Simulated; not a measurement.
The gradient vanishes at this geometry of GeHCl3.

```xyz
5

Ge     0.0000    -0.1067     0.0000
Cl     2.1987    -0.1452     0.0000
Cl     0.0000     2.0372     0.0000
Cl    -2.1987    -0.1452     0.0000
H      0.0000    -1.6400     0.0000
```
Charge 0, spin multiplicity 1.

Question: Minimum or saddle, according to frozen-core MP2/def2-TZVP, restricted?

Answer: First-order saddle, 352i cm⁻¹. Modes (cm⁻¹): 352i, 203, 224, 316, 322, 415, 432, 1012, 2157. The lowest imaginary mode moves mainly H5. Stepping along it and relaxing lowers the energy by 57.0 kcal/mol: the bonds are kept, in a shape that is tetrahedral (that point against this one: Cl–Ge 2.12 against 2.14/2.20 Å; sorted bond angles differing by up to 70°), and the point group is then C3v (minimum).
